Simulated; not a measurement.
Q: These are the eigenvalues of the occupied orbitals of an atom or ion with whole-number occupations (eV). Calculated with a radial shooting solver on a logarithmic mesh with Libxc functionals: Dirac Kohn-Sham, PBE, spin-unpolarised, spherical densities, finite nucleus; Fermi nuclear charge, rms radius of each element as measured or else 0.836 A^(1/3) + 0.57 fm.

| orbital | eigenvalue |
|---|---|
| 1s1/2 | -101646.0 |
| 2s1/2 | -21120.15 |
| 2p1/2 | -20469.30 |
| 2p3/2 | -17704.98 |
| 3s1/2 | -7443.596 |
| 3p1/2 | -7155.253 |
| 3p3/2 | -6501.408 |
| 3d3/2 | -6045.770 |
| 3d5/2 | -5906.328 |
| 4s1/2 | -3682.428 |

Which element is it, and in what charge state? The configuration may be excited. Open shells, if any, are shared by 2j + 1.

A: Z = 86, radon, charge +56: Rn56+ in [Ar] 3d10 4s2. The list shows which subshells hold electrons but not how many an open one holds; the 1s level, -3735.4 hartree, gives Z - s = 86.4 by -(Z - s)^2/2, which with screening and relativity narrows Z to a few neighbours, and the depths of the outer levels then fix element, charge and occupations together.

Cost: the run behind this needed 0.08 s (wall time) on one thread (processor not recorded).
